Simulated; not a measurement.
`[BH2][AlH][CH2][SiH3]`, relaxed with RKS PBE0-D4/def2-TZVP from a PBE-D4/def2-SVP geometry. The force threshold is 0.005 eV/Å; the program also tests the step.

Charge 0, multiplicity 1.

Start:

```xyz
12

B    -2.271    1.314   -0.552
Al   -1.125   -0.467   -0.588
C     0.852   -0.435   -0.646
Si    1.644   -0.354    1.066
H    -2.574    1.887    0.484
H    -2.694    1.861   -1.560
H    -1.835   -1.913   -0.529
H     1.215    0.443   -1.225
H     1.218   -1.355   -1.153
H     1.177   -1.503    1.924
H     1.245    0.923    1.764
H     3.150   -0.401    1.014
```

Question: By how much does the energy fall, and how many steps does the optimiser take? (An estimate is asked.)

Answer: The calculation gave: 3.63 kJ/mol, in 4 steps, 1 of them rejected.

Question: Which bonds change most? (Estimate.)

Answer: The calculation gave: C3–Si4 from 1.888 to 1.865 Å; B1–H5 from 1.222 to 1.201 Å; B1–H6 from 1.222 to 1.201 Å; Al2–C3 from 1.979 to 1.959 Å.

Question: Give the relaxed structure. (Estimate.)

Answer: The calculation gave: 
```xyz
12

B    -2.256    1.311   -0.546
Al   -1.110   -0.471   -0.578
C     0.848   -0.433   -0.637
Si    1.632   -0.351    1.053
H    -2.558    1.871    0.472
H    -2.665    1.847   -1.540
H    -1.822   -1.898   -0.526
H     1.198    0.434   -1.209
H     1.210   -1.338   -1.136
H     1.168   -1.486    1.900
H     1.236    0.910    1.743
H     3.119   -0.397    1.005
```

Wall times of runs on this molecule (12 atoms): PBE0-D4/def2-SVP single point, 1.6 s; PBE0-D4/def2-TZVP relaxation, 26 s; PBE0-D4/def2-TZVP vibrational analysis, 3.5 min. They ran on 2 threads of Arm Neoverse V2. The hosts were shared, so the times are rough. The program was a development build.
